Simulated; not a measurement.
Reactions of BClH5NOSi (`NBO[SiH2]Cl`).

Gas-phase electronic energies from the program, PBE0-D4/def2-TZVP geometries. CCSD(T)/CBS is the MP2 limit (def2-TZVPP, def2-QZVPP) plus CCSD(T) − MP2 in def2-TZVPP, frozen cores. This one scheme is used for every species. Double bonds are as drawn, so ΔE can hold a change between cis and trans. Functionals use def2-TZVPP. def2 core potentials past Kr. For Br, Ge, Sn outer-core shells are correlated without core-valence functions, which leaves a few kJ/mol of doubt a bond. Scalar relativity is left out up to krypton. Each species was taken in one conformer, which may not be the lowest.

```
                                                                   reaction  CCSD(T)/CBS(def2) (kJ/mol)
              `NBO[SiH2]Cl` + `O/C=C(/O)CF` → `O/C=C(\O)[SiH2]Cl` + `NBOCF`                           ?
`NBO[SiH2]Cl` + `F[SiH](F)[O][GeH3]` → `NBO[SiH2]F` + `F[SiH](Cl)[O][GeH3]`                           6
                 `NBO[SiH2]Cl` + `[OH][GeH3]` → `Cl[SiH2][O][GeH3]` + `NBO`                           ?
`NBO[SiH2]Cl` + `[SiH3][SiH2][GeH3]` → `Cl[SiH2][SiH2][GeH3]` + `NBO[SiH3]`                          18
            `NBO[SiH2]Cl` + `O[SiH2]C(F)F` → `NBC(F)F` + `O[SiH2]O[SiH2]Cl`                         -38
            `NBO[SiH2]Cl` + `C[Si](O)(O)F` → `O[Si](O)(F)C[SiH2]Cl` + `NBO`                           ?
                  `NBO[SiH2]Cl` + `BN[SiH3]` → `BN([SiH3])[SiH2]Cl` + `NBO`                          50
                 `NBO[SiH2]Cl` + `[OH][SnH3]` → `NBO` + `Cl[SiH2][O][SnH3]`                         -28
                `NBO[SiH2]Cl` + `O[SiH2]CBr` → `NBCBr` + `O[SiH2]O[SiH2]Cl`                         -28
            `NBO[SiH2]Cl` + `S[SiH](Cl)Cl` → `Cl[SiH2]S[SiH](Cl)Cl` + `NBO`                          39
```

Fill in the missing values. (Estimate.)

The calculation gave: `NBO[SiH2]Cl` + `O/C=C(/O)CF` → `O/C=C(\O)[SiH2]Cl` + `NBOCF`: +103.9 kJ/mol; `NBO[SiH2]Cl` + `[OH][GeH3]` → `Cl[SiH2][O][GeH3]` + `NBO`: -18.5 kJ/mol; `NBO[SiH2]Cl` + `C[Si](O)(O)F` → `O[Si](O)(F)C[SiH2]Cl` + `NBO`: +88.7 kJ/mol.

Largest T1 diagnostic: 0.014, for `[OH][SnH3]`.

Wall-clock times of runs on species here (6 to 13 atoms): PBE0-D4/def2-TZVPP single point (26 runs), 0.4 to 8.5 s each on 2 to 4 threads, plus one NVIDIA H100 GPU for 2 of the runs; PBE0-D4/def2-TZVP vibrational analysis (18 runs), 11 s to 7.6 min each on 2 to 4 threads, plus one NVIDIA H100 GPU for one of the runs. They ran on various AMD EPYC, Arm Neoverse and Intel Xeon processors (where recorded). Some hosts and some GPUs were shared, so the times are rough. The program was a development build.
